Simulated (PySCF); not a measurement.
Geometry:
| atom | x (Å) | y (Å) | z (Å) |
| --- | --- | --- | --- |
| Zr1 | 0.451 | 0.228 | 0.255 |
| N2 | 0.712 | 0.925 | 2.162 |
| H3 | 1.401 | 0.588 | 2.831 |
| H4 | 0.118 | 1.602 | 2.635 |
| N5 | 2.239 | 0.489 | -0.715 |
| H6 | 2.620 | -0.103 | -1.450 |
| H7 | 2.878 | 1.268 | -0.577 |
| O8 | -0.981 | 1.299 | -0.483 |
| C9 | -1.858 | 1.982 | -1.301 |
| H10 | -1.335 | 2.738 | -1.916 |
| H11 | -2.625 | 2.510 | -0.705 |
| H12 | -2.387 | 1.297 | -1.989 |
| O13 | 0.073 | -1.665 | 0.136 |
| C14 | -0.260 | -2.998 | 0.267 |
| H15 | 0.493 | -3.546 | 0.862 |
| H16 | -0.328 | -3.491 | -0.721 |
| H17 | -1.238 | -3.123 | 0.768 |

Geometry: PBE0-D3(BJ)/def2-SVP; GIAO shifts from PySCF, gas phase, scalar relativity only through the core potential, averaged over equivalent atoms.

At KT2/pcSseg-1 (def2-TZVP on Zr) (192 basis functions, 110 s wall time on 1 thread of an AMD EPYC, shared host):
```csv
atoms,δ (ppm)
N2/N5,127.8
H10/H11/H12/H15/H16/H17,4.23
H3/H4/H6/H7,3.63
O8/O13,200.8
C9/C14,63.6
```

Scale: $^{15}$N (264.30 ppm) against NH3; $^{1}$H (31.18 ppm) and $^{13}$C (183.22 ppm) against TMS; H2O for $^{17}$O (330.66 ppm) (reference shieldings calculated alike).

Problem. Estimate the result of repeating the calculation with PBE0/pcSseg-1 (def2-TZVP on Zr).

Solution. 
```
                  atoms  δ at PBE0/pcSseg-1 (def2-TZVP on Zr)  change
                  N2/N5                                 124.5    -3.3
H10/H11/H12/H15/H16/H17                                  4.03   -0.20
            H3/H4/H6/H7                                  3.29   -0.34
                 O8/O13                                 183.0   -17.8
                 C9/C14                                  61.2    -2.4
```

References, each an isolated molecule treated in the same way: $^{15}$N (σref 265.67) vs NH3; $^{1}$H (σref 31.27) and $^{13}$C (σref 184.41) against TMS; $^{17}$O (σref 334.56) vs H2O.

The largest change is at O8/O13 (oxygen bonded to C, Zr). Cost: 192 basis functions, 110 s wall time on 1 thread of an AMD EPYC, shared host.

Zr is described by an effective core potential, so it has no shielding of its own here; spin–orbit effects on the atoms bonded to it, which can be large, are absent, and the values of these neighbours are rough. Experimental scales use liquid or dissolved standards, which lie at an offset from isolated NH3 (liquid NH3: subtract about 20 ppm) and H2O (liquid H2O: subtract about 36 ppm).
